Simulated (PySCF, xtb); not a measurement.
C₅H₁₂Si, SMILES C[C@H]1CC[Si@@H]1C.

GFN2-xTB (xtb) at its own geometry gives an orbital gap of 4.93 eV and a dipole moment of 0.75 D.

Coordinates come from a PBE0-D3(BJ)/def2-SVP optimisation. The structure was generated by enumeration; whether it is a known compound was not checked.

**Question.** What does PBE/def2-TZVP run with PySCF give? (An estimate is asked for; the answer gives what the named calculation found.)

**Answer.** gap 6.17 eV (levels -6.10 and 0.07 eV), dipole 0.72 D.
